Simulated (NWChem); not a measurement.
```csv
,SMILES,formula,geometry optimised at
A,[SiH][SiH3],"Si2H4, singlet",PBE0/def2-SVP
B,[Ag][Ag],Ag2,PBE0/def2-SVP
C,[OH][Al]([Cl])[Cl],AlHOCl2,PBE0/def2-SVP
D,Cl[Se]Cl,SeCl2,PBE0/def2-SVP
```

Rank by lowest singlet excitation energy, lowest first, as NWChem gives it at PBE0/def2-SVPD, TDA; def2 core potentials past Kr. Flexible species stand in one conformer each, which need not be the lowest.

A (1.98 eV), D (2.69 eV), B (3.38 eV), C (6.77 eV)
